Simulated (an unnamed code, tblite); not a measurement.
Forces on B₄C⁺ at its PBE0-D4/def2-SVP geometry. Total charge 1; doublet.

The xTB rows come from tblite. At PBE-D4/def2-TZVP the charge 1 doublet is spin-contaminated (final ⟨S²⟩ up to 1.95, 0.75 for a pure state). The geometry of the doublet was relaxed on an unsound state (⟨S²⟩ 2.20, where a pure state has 0.75). Another isomer (doublet) lies 2.65 eV lower at PBE0-D4/def2-TZVP; other spin states weren't run for this one.

GFN1-xTB (tblite), largest force 1.82 eV/Å:

```xyz
5
positions Å, forces eV/Å
B    -0.569   -2.794   -0.595    0.356    1.748    0.369
B     0.284    1.407    0.299   -0.039   -0.125   -0.028
B     0.598    2.944    0.632   -0.139   -0.720   -0.156
B    -0.020   -0.112   -0.028   -0.089   -0.461   -0.090
C    -0.293   -1.446   -0.309   -0.089   -0.443   -0.095
```

GFN2-xTB (tblite), largest force 4.59 eV/Å:

```
B 0.714 3.483 0.735
B 0.691 3.324 0.719
B -0.903 -4.403 -0.953
B 0.307 1.559 0.334
C -0.809 -3.963 -0.835
```

PBE-D4/def2-TZVP (unnamed code), largest force 0.35 eV/Å:

```
B 0.001 0.005 0.002
B -0.062 -0.334 -0.075
B -0.009 -0.041 -0.009
B 0.000 0.045 0.019
C 0.069 0.325 0.063
```

Wall times with 5 atoms in the input: PBE-D4/def2-TZVP single point in the unnamed code, 17 s on 4 threads, on Arm Neoverse V2. Each time covers all that its run computed. The hosts were shared with other jobs. The unnamed code was a development build.
